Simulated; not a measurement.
A nudged elastic band was laid between two geometries of CH$_{5}$AlO$_{2}$ (9 atoms, charge 0, multiplicity 1).

These are results of RKS CAM-B3LYP-D4/def2-SVP, not measurements.

```json
{
  "movable images": "5",
  "climbing image": "yes",
  "spring": "5.0 eV/Å²",
  "optimiser": "quadratic models (default)",
  "start path": "IDPP",
  "force threshold": "0.03 eV/Å",
  "iteration limit": "60",
  "end points": "relaxed"
}
```

Image 0:

```xyz
9
Properties=species:S:1:pos:R:3
O -0.669 0.391 -0.919
C 0.819 0.437 -0.683
Al -0.095 -0.719 0.596
O -0.657 -0.217 2.122
H -0.925 0.190 -1.828
H 1.116 1.485 -0.559
H 1.342 -0.013 -1.537
H -0.253 -2.249 0.264
H -0.589 0.648 2.527
```

Image 6:

```xyz
9
Properties=species:S:1:pos:R:3
O -0.540 1.243 -0.644
C 0.501 0.279 -0.758
Al 0.219 -0.995 0.715
O -1.079 -0.731 1.779
H -0.449 1.897 -1.346
H 1.509 0.741 -0.692
H 0.484 -0.241 -1.739
H 1.114 -2.260 0.997
H -1.671 0.020 1.671
```

(1) Which bonds break or form, and what moves?

(2) What energy profile does the band end with?

(3) What is the geometry of the highest image?

(4) What are the harmonic wavenumbers there?

The band took 11 iterations and roughly 2.4 core-minutes.

Results:

(1) Bonds broken: O1–Al3. The dihedral H6–C2–Al3–O4 goes from 4 to 121°.

(2) It converged. The highest image is number 3 of 0 to 6, 0.207 eV above the first end and 0.053 eV above the last; the last end lies 0.153 eV above the first. A vibrational analysis at the climbing image gives one clearly imaginary mode, 101i cm⁻¹: a first-order saddle point. The orbitals stay closed-shell, which can raise the energy where a bond breaks towards radicals; this wasn't checked here.

| image | path coordinate (Å) | energy (eV) | O1–Al3 (Å) | dihedral H6–C2–Al3–O4 (°) |
| --- | --- | --- | --- | --- |
| 0 | 0.00 | 0.000 | 1.96 | 4 |
| 1 | 0.56 | 0.035 | 1.98 | 13 |
| 2 | 1.11 | 0.165 | 2.25 | 34 |
| 3 | 1.67 | 0.207 | 2.59 | 53 |
| 4 | 2.35 | 0.191 | 2.70 | 75 |
| 5 | 3.03 | 0.166 | 2.73 | 97 |
| 6 | 3.72 | 0.153 | 2.73 | 121 |

(3) 
```xyz
9
Properties=species:S:1:pos:R:3
O -0.747 0.684 -1.136
C 0.580 0.325 -0.725
Al 0.082 -0.944 0.692
O -0.717 -0.414 2.093
H -0.712 1.267 -1.904
H 1.160 1.208 -0.394
H 1.150 -0.143 -1.551
H 0.338 -2.497 0.627
H -1.045 0.468 2.282
```

(4) 101i, 80, 188, 293, 394, 502, 533, 598, 683, 757, 896, 1047, 1144, 1216, 1328, 1480, 1984, 2997, 3043, 3835, 3967 cm⁻¹.

Run time: 76 s on 2 threads of Intel(R) Xeon(R) Platinum 8488C (Sapphire Rapids), on a shared host, peak memory 0.2 GiB.
